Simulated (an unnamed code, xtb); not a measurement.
One start relaxed at several levels (xtb for GFN2-xTB, else the unnamed code in def2-TZVP; correlated levels with the program's default frozen cores; the unnamed code runs unrestricted): AlF2, start shape: linear.

```xyz
3

Al     0.0000     0.0000     0.0000
F      0.5397     1.1440     1.2041
F     -0.5397    -1.1440    -1.2041
```
Charge 0, spin multiplicity 2.

CCSD(T) started from a stationary point reached with frozen-core MP2/def2-TZVP. The start has about D∞h symmetry, which a relaxation tends to keep; saddle points are then followed down their imaginary modes, and whether a run stops on one can hang on numerical noise. Bonds are judged by distance (1.2 times the sum of covalent radii, 1.32 for bridging hydrogen, 1.5 where pieces are held stiffly; atoms across a flat four-ring of two O, N, S or halogen bridges, and doubly bridged s-block atoms, are not joined).

The multiplicity alone is fixed; the levels may sit in different spatial states.

```json
[
 {"level": "GFN2-xTB", "first stationary point": "saddle of order 2, 93i, 92i cm⁻¹", "lowering from it (kcal/mol)": "1.1", "final structure": "same bonds, bent, 138°", "point group": "C2v", "Al–F bonds (Å)": "1.664", "lowest mode (cm⁻¹)": "113", "rough cost (core-s, shared machine)": "-"},
 {"level": "MP2", "first stationary point": "saddle of order 2, 328i, 328i cm⁻¹", "lowering from it (kcal/mol)": "18.2", "final structure": "same bonds, bent, 119°", "point group": "C2v", "Al–F bonds (Å)": "1.652", "lowest mode (cm⁻¹)": "243", "rough cost (core-s, shared machine)": "200"},
 {"level": "CCSD(T)", "first stationary point": "saddle of order 2, 337i, 337i cm⁻¹", "lowering from it (kcal/mol)": "17.6", "final structure": "same bonds, bent, 119°", "point group": "C2v", "Al–F bonds (Å)": "?", "lowest mode (cm⁻¹)": "?", "rough cost (core-s, shared machine)": "4000 (from a pre-relaxed start)"}
]
```

Q: Estimate the withheld CCSD(T) entries.

A: 
- CCSD(T), Al–F bonds (Å): 1.648
- CCSD(T), lowest mode (cm⁻¹): 242

GFN2-xTB: This xTB method has no spin polarisation; the multiplicity only sets the occupations.
MP2, CCSD(T): At the end point <S²> of the reference = 0.75.
